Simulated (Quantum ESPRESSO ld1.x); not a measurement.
Question: The lawrencium ion Lr4+, 99 electrons, occupied as [Xe] 4f14 5d10 5f13 6s1.75 6p6 7p0.25 (fractional occupations, a model configuration). All-electron calculation, Dirac Kohn-Sham, PW86 exchange with PBE correlation, spin-unpolarised, spherical densities, point nucleus; open shells fill j = l - 1/2 first. Program: ld1.x of Quantum ESPRESSO 7.5.

Spin-orbit splittings of the eigenvalues, e(l+1/2) - e(l-1/2), with zeta = 2 splitting/(2l+1) and mean radii in bohr:

shell  occ.  splitting (eV)  zeta (eV)  <r> j=l-1/2  <r> j=l+1/2
2p        6            6847       4565      0.03730      0.04918
3p        6            1624       1083       0.1149       0.1361
3d       10               ?          ?       0.1165       0.1225
4p        6           446.5      297.7       0.2619       0.3016
4d       10           77.56      31.02       0.2946       0.3058
4f       14           21.92      6.263       0.2872       0.2925
5p        6           118.0      78.66       0.5503       0.6326
5d       10           17.29      6.916       0.6856       0.7127
5f       13           2.804     0.8010       0.9372       0.9631
6p        6           20.05      13.37        1.269        1.507
6d        0           1.629     0.6516        1.990        2.075
7p     0.25           3.882      2.588        2.942        3.343

Estimate the 3d splitting.

Answer: 303.3 eV (zeta = 121.3 eV).

Cost: the calculation behind this took 1.2 s of wall time on one thread (processor not recorded).
